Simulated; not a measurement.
Pulling on the Be1–I3 bond in BeBrI (SMILES [Br][Be][I]) (multiplicity 1 held, fragments rigid). Energies count from the point at 2.165 Å.
Geometry at that point (charge 0, multiplicity 1):
```xyz
3

Be     0.0000     0.0000    -0.5033
Br     0.0000     0.0000    -2.4592
I      0.0000     0.0000     1.6620
```

Restricted levels (R-, RO-) in cc, def2 and unpolarised 6-31G sets keep to the state of the molecule at rest. Active spaces are followed from a long bond inwards. Levels need not reach the same state.

Frozen-core correlation. Filled d and f shells under p-block atoms count as core.

Run with an electronic-structure code. Values without a source in brackets are computed. In def2 rows elements past Kr take small-core potentials, without spin–orbit coupling.

R-PBE/def2-TZVPPD gives 4.721 eV for the energy at R = 6.929 Å.

Problem. Where do these levels fall relative to PBE: R-r2SCAN/def2-TZVPPD, R-wB97X-V/def2-TZVPPD, R-MP2/def2-TZVPPD, R-CCSD(T)/def2-TZVPPD, SC-NEVPT2 on CASSCF(6,4)/def2-TZVPPD, FIC-MRCISD+Q on CASSCF(6,4)/def2-TZVPPD.

Solution. R-r2SCAN/def2-TZVPPD 0.351; R-wB97X-V/def2-TZVPPD 1.730; R-MP2/def2-TZVPPD 0.172; R-CCSD(T)/def2-TZVPPD -2.161; SC-NEVPT2 on CASSCF(6,4)/def2-TZVPPD -0.598; FIC-MRCISD+Q on CASSCF(6,4)/def2-TZVPPD -0.686 eV. 3 of 6 lie above PBE; the widest gap is to R-CCSD(T)/def2-TZVPPD. With the bond pulled this far, coupled cluster on a closed-shell reference breaks down: the R-CCSD(T) value, far below both multireference levels, is a failure of the method and not the bond's true energy.

Doubts at one or more of the structures used: a restricted determinant that unrestricted orbitals would lower (R-PBE/def2-TZVPPD, R-r2SCAN/def2-TZVPPD, R-wB97X-V/def2-TZVPPD, R-MP2/def2-TZVPPD, R-CCSD(T)/def2-TZVPPD); other coupled-cluster roots lie near (R-CCSD(T)/def2-TZVPPD); T1 above 0.05 (R-CCSD(T)/def2-TZVPPD); active orbitals that take no part (SC-NEVPT2 on CASSCF(6,4)/def2-TZVPPD, FIC-MRCISD+Q on CASSCF(6,4)/def2-TZVPPD).
